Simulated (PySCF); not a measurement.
Bonds (- single, = double, # triple, : aromatic): C1-O2, O2-C3, C3=O4, C3-C5, C5:C6, C6:N7, N7:C8, C8:N9, N9-Si10, N9:C5. C1 carries H11, H12, H13; C6 carries H14; C8 carries H15; Si10 carries H16, H17, H18.

Computed data (PySCF 2.14): GFN2-xTB structure, σ from GIAO-PBE0/pcSseg-1. No relativistic terms, one conformer, no solvent model, fast rotation and ring inversion assumed for equivalent nuclei.

δ = σ(ref) − σ, references computed at the same level: $^{13}$C (186.93 ppm), $^{1}$H (31.72 ppm), $^{29}$Si (349.16 ppm) against TMS; $^{17}$O (336.08 ppm) vs H2O; $^{15}$N (267.73 ppm) against NH3.

| atoms | nucleus | count | Hirshfeld charge | δ (ppm) |
| --- | --- | --- | --- | --- |
| O2 | $^{17}$O | 1 | -0.09 | ? |
| C1 | $^{13}$C | 1 | -0.03 | 54.6 |
| N7 | $^{15}$N | 1 | -0.20 | 318.4 |
| N9 | $^{15}$N | 1 | -0.09 | 195.8 |
| H11/H12/H13 | $^{1}$H | 3 | 0.05 | 4.17 |
| H16/H17/H18 | $^{1}$H | 3 | -0.08 | ? |
| C8 | $^{13}$C | 1 | 0.06 | ? |
| H14 | $^{1}$H | 1 | 0.06 | 8.01 |
| Si10 | $^{29}$Si | 1 | 0.34 | -67.8 |
| C6 | $^{13}$C | 1 | -0.01 | 144.0 |
| H15 | $^{1}$H | 1 | 0.07 | 7.61 |
| C3 | $^{13}$C | 1 | 0.20 | ? |
| O4 | $^{17}$O | 1 | -0.21 | 390.3 |
| C5 | $^{13}$C | 1 | -0.02 | 130.9 |

Complete the table.

Results:


- C3: 173.0 ppm, ester carbonyl carbon; lone-pair donation from the attached heteroatom keeps it upfield of a ketone carbonyl
- C8: 149.9 ppm, aromatic CH between two ring heteroatoms
- H16/H17/H18: 5.15 ppm, hydrogen on a silicon bonded to N
- O2: 172.3 ppm, ester alkoxy oxygen

Shifts are as computed. Against solution values, carbons near 30 ppm lie about +3 ppm off and those near 130 ppm about +5 ppm. Of 1309 compounds with measured shifts, 239 miss one by over three times the rms of a fit or turn the order of signals round; such compounds aren't used in these exercises. Unscaled 17O shifts of doubly bonded oxygen tend to come out too high, by tens of ppm or more. Experimental scales use liquid or dissolved standards, which lie at an offset from isolated NH3 (liquid NH3: subtract about 20 ppm) and H2O (liquid H2O: subtract about 36 ppm). Unscaled 15N shifts of sp2 nitrogen come out 20 to 40 ppm too high even then.

The PBE0/pcSseg-1 NMR shielding run behind this (18 atoms in its input) took 44 s on one thread of Arm Neoverse V2, with a peak memory of 0.96 GiB. The host was shared with other jobs.
